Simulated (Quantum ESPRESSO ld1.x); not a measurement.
All-electron atom: Bk84+ in [Ne] 3s2 3p1. Calculated with ld1.x of Quantum ESPRESSO 7.5: scalar-relativistic Kohn-Sham, HCTH/120, spin-unpolarised, spherical densities, point nucleus.

Normalised radial functions P(r) = r R(r), r in bohr:

| r | 1s | 2s | 3d |
|---|---|---|---|
| 0.0007298 | 2.8907 | 1.1526 | 0.0001 |
| 0.0008229 | 3.1181 | 1.2403 | 0.0001 |
| 0.0009204 | 3.3430 | 1.3264 | 0.0001 |
| 0.001038 | 3.5975 | 1.4230 | 0.0002 |
| 0.001161 | 3.8475 | 1.5168 | 0.0002 |
| 0.001298 | 4.1092 | 1.6138 | 0.0003 |
| 0.001464 | 4.4016 | 1.7205 | 0.0004 |
| 0.001637 | 4.6847 | 1.8219 | 0.0006 |
| 0.001846 | 4.9972 | 1.9312 | 0.0008 |
| 0.002065 | 5.2955 | 2.0323 | 0.0011 |
| 0.002328 | 5.6192 | 2.1379 | 0.0015 |
| 0.002604 | 5.9219 | 2.2316 | 0.0020 |
| 0.002913 | 6.2212 | 2.3182 | 0.0027 |
| 0.003284 | 6.5331 | 2.3997 | 0.0036 |
| 0.003673 | 6.8104 | 2.4615 | 0.0049 |
| 0.004141 | 7.0854 | 2.5079 | 0.0067 |
| 0.004632 | 7.3142 | 2.5278 | 0.0089 |
| 0.005223 | 7.5206 | 2.5183 | 0.0122 |
| 0.005842 | 7.6683 | 2.4746 | 0.0162 |
| 0.006534 | 7.7640 | 2.3915 | 0.0217 |
| 0.007367 | 7.7992 | 2.2519 | 0.0295 |
| 0.00824 | 7.7606 | 2.0681 | 0.0392 |
| 0.009291 | 7.6346 | 1.8078 | 0.0530 |
| 0.01039 | 7.4324 | 1.5011 | 0.0701 |
| 0.01172 | 7.1219 | 1.1013 | 0.0942 |
| 0.01311 | 6.7448 | 0.6615 | 0.1238 |
| 0.01466 | 6.2880 | 0.1602 | 0.1618 |
| 0.01653 | 5.7198 | -0.4371 | 0.2145 |
| 0.01849 | 5.1297 | -1.0385 | 0.2775 |
| 0.02084 | 4.4536 | -1.7105 | 0.3630 |
| 0.02331 | 3.8039 | -2.3399 | 0.4629 |
| 0.02629 | 3.1142 | -2.9851 | 0.5952 |
| 0.0294 | 2.5013 | -3.5277 | 0.7453 |
| 0.03289 | 1.9396 | -3.9799 | 0.9236 |
| 0.03708 | 1.4138 | -4.3293 | 1.1472 |
| 0.04147 | 1.0054 | -4.5024 | 1.3853 |
| 0.04676 | 0.6605 | -4.5052 | 1.6676 |
| 0.0523 | 0.4212 | -4.3340 | 1.9488 |
| 0.05897 | 0.2427 | -3.9783 | 2.2552 |
| 0.06596 | 0.1350 | -3.5153 | 2.5286 |
| 0.07378 | 0.0694 | -2.9677 | 2.7690 |
| 0.08318 | 0.0308 | -2.3427 | 2.9640 |
| 0.09304 | 0.0131 | -1.7760 | 3.0636 |
| 0.1049 | 0.0046 | -1.2350 | 3.0593 |
| 0.1173 | 0.0015 | -0.8213 | 2.9392 |
| 0.1323 | 0.0004 | -0.4886 | 2.6865 |
| 0.148 | 0.0001 | -0.2762 | 2.3510 |
| 0.1655 | 0.0000 | -0.1423 | 1.9497 |
| 0.1866 | 0.0000 | -0.0624 | 1.4930 |
| 0.2087 | 0.0000 | -0.0256 | 1.0863 |
| 0.2353 | 0.0000 | -0.0086 | 0.7112 |
| 0.2632 | 0.0000 | -0.0027 | 0.4388 |
| 0.2968 | 0.0000 | -0.0006 | 0.2352 |
| 0.332 | 0.0000 | -0.0001 | 0.1177 |
| 0.3713 | 0.0000 | 0.0000 | 0.0522 |
| 0.4187 | 0.0000 | 0.0000 | 0.0188 |
| 0.4683 | 0.0000 | 0.0000 | 0.0062 |
| 0.528 | 0.0000 | 0.0000 | 0.0016 |
| 0.5905 | 0.0000 | 0.0000 | 0.0004 |
| 0.6658 | 0.0000 | 0.0000 | 0.0001 |
| 0.7447 | 0.0000 | 0.0000 | 0.0000 |

1s: eigenvalue -140888 eV, 0 radial nodes, <r> = 0.0126 bohr, 90 % of the charge inside 0.0234 bohr. 2s: eigenvalue -33441 eV, 1 radial node at r = 0.0152 bohr, <r> = 0.0522 bohr, 90 % of the charge inside 0.0816 bohr. 3d (empty): eigenvalue -11366.7 eV, 0 radial nodes, <r> = 0.116 bohr, 90 % of the charge inside 0.176 bohr.

Timing: the calculation behind this took 0.66 s on one thread of Intel Xeon at 2.6 GHz. The host was shared with other jobs, which can slow a run.
